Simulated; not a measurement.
Two members of one family (Alkyl dimethylchlorosilane), computed with an electronic-structure code in the gas phase. Binding counts from free atoms in the multiplicity of their measured ground term, without zero-point energy. The structures are stationary points that may keep the symmetry of their start.

First: CCCCCCCC[Si](C)(C)Cl (singlet, charge 0, PBE-D4/def2-SVP geometry).

```xyz
35

C     4.523   -0.999    0.349
C     3.406   -2.045    0.418
C     2.714   -2.325   -0.926
C     2.042   -1.117   -1.595
C     0.939   -0.455   -0.762
C     0.206    0.671   -1.502
C    -0.855    1.406   -0.668
C    -2.032    0.529   -0.213
Si   -3.402    1.439    0.716
C    -4.793    0.264    1.191
C    -2.738    2.363    2.216
Cl   -4.200    2.880   -0.606
H     5.289   -1.277   -0.406
H     4.137    0.004    0.070
H     5.039   -0.892    1.324
H     3.823   -3.001    0.804
H     2.651   -1.730    1.172
H     3.461   -2.754   -1.631
H     1.951   -3.121   -0.774
H     2.808   -0.353   -1.859
H     1.610   -1.445   -2.566
H     1.368   -0.044    0.180
H     0.210   -1.235   -0.445
H    -0.273    0.257   -2.418
H     0.955    1.411   -1.862
H    -0.363    1.859    0.223
H    -1.252    2.260   -1.259
H    -1.683   -0.291    0.456
H    -2.500    0.027   -1.090
H    -5.203   -0.246    0.295
H    -4.419   -0.513    1.891
H    -5.621    0.808    1.688
H    -3.553    2.904    2.738
H    -2.274    1.654    2.934
H    -1.970    3.106    1.918
```

```
              level  HOMO (eV)  LUMO (eV)  gap (eV)  binding per atom (eV)
    PBE-D4/def2-SVP      -6.58       0.57      7.15                   4.20
   PBE-D4/def2-TZVP      -6.70       0.01      6.71                   4.17
r2SCAN-D4/def2-TZVP      -6.98       0.65      7.63                   4.11
   PBE0-D4/def2-SVP      -7.93       1.39      9.32                   4.17
  PBE0-D4/def2-TZVP      -7.98       0.79      8.77                   4.13
```

Second: CCCCCCCCCCCC[Si](C)(C)Cl (singlet, charge 0, PBE-D4/def2-SVP geometry).

```xyz
47

C    -6.7041    1.1550    2.9537
C    -5.2081    1.4467    3.0839
C    -4.4545    1.3915    1.7506
C    -2.9535    1.6750    1.8773
C    -2.1923    1.7173    0.5439
C    -2.2419    0.4253   -0.2886
C    -1.7379   -0.8380    0.4291
C    -0.3044   -0.7590    0.9772
C     0.7715   -0.4914   -0.0814
C     2.1952   -0.5157    0.4814
C     3.2989   -0.1915   -0.5379
C     3.4336   -1.2089   -1.6819
Si    4.8405   -0.8750   -2.8976
C     4.8615   -2.1577   -4.2756
C     6.5078   -0.7705   -2.0300
Cl    4.4727    1.0085   -3.7797
H    -7.2216    1.2029    3.9332
H    -6.8835    0.1440    2.5300
H    -7.1994    1.8853    2.2790
H    -4.7463    0.7216    3.7920
H    -5.0596    2.4479    3.5455
H    -4.6139    0.3913    1.2879
H    -4.9083    2.1222    1.0411
H    -2.4962    0.9169    2.5518
H    -2.8152    2.6496    2.3965
H    -2.5958    2.5497   -0.0747
H    -1.1326    1.9876    0.7449
H    -3.2827    0.2430   -0.6321
H    -1.6539    0.5837   -1.2195
H    -1.8054   -1.6953   -0.2776
H    -2.4270   -1.0901    1.2641
H    -0.0690   -1.7142    1.4950
H    -0.2424    0.0246    1.7664
H     0.5945    0.4956   -0.5651
H     0.6704   -1.2452   -0.8947
H     2.3958   -1.5149    0.9328
H     2.2606    0.2114    1.3225
H     4.2686   -0.1138    0.0028
H     3.1177    0.8172   -0.9717
H     2.4944   -1.2656   -2.2742
H     3.5967   -2.2331   -1.2708
H     5.6532   -1.9291   -5.0173
H     5.0562   -3.1681   -3.8595
H     3.8882   -2.1831   -4.8068
H     7.3189   -0.5622   -2.7570
H     6.5132    0.0376   -1.2708
H     6.7391   -1.7290   -1.5183
```

**Question.** Estimate how these quantities change from the first to the second (second minus first).

**Answer.** 
```csv
level,Δ HOMO (eV),Δ LUMO (eV),Δ gap (eV),Δ binding per atom (eV)
PBE-D4/def2-SVP,0.02,0.01,0.00,0.05
PBE-D4/def2-TZVP,0.02,0.03,0.01,0.04
r2SCAN-D4/def2-TZVP,0.02,0.02,0.00,0.04
PBE0-D4/def2-SVP,0.02,0.01,0.00,0.04
PBE0-D4/def2-TZVP,0.02,0.03,0.01,0.04
```

Wall time of the runs with 35 to 47 atoms in the input: PBE-D4/def2-TZVP single point (5 runs), 11 to 17 s each on 2 to 4 threads, plus one NVIDIA H100 GPU for 4 of the runs; PBE-D4/def2-SVP single point (5 runs), 6 to 23 s each on 2 to 4 threads, plus one NVIDIA H100 GPU for one of the runs; PBE0-D4/def2-TZVP single point (5 runs), 12 to 51 s each on 2 to 4 threads, plus one NVIDIA H100 GPU for 4 of the runs; r2SCAN-D4/def2-TZVP single point (2 runs), 12 to 23 s each on 2 to 4 threads, plus one NVIDIA H100 GPU for one of the runs; PBE-D4/def2-SVP relaxation (2 runs), 20 to 22 s each on 2 to 4 threads, plus one NVIDIA H100 GPU for one of the runs; PBE0-D4/def2-SVP single point (5 runs), 9 to 45 s each on 2 to 4 threads, plus one NVIDIA H100 GPU for one of the runs. They ran on 2 to 4 threads of AMD EPYC 7R13 or Arm Neoverse V1, plus one NVIDIA H100 GPU for 12 of the runs. Launch command of the longest: `dft run in.yaml --threads 4 --pin off --events-out ev --progress --plain --max-ram 6963MiB`. Each time covers all that its run computed. The hosts and some GPUs were shared, and the program was a development build.
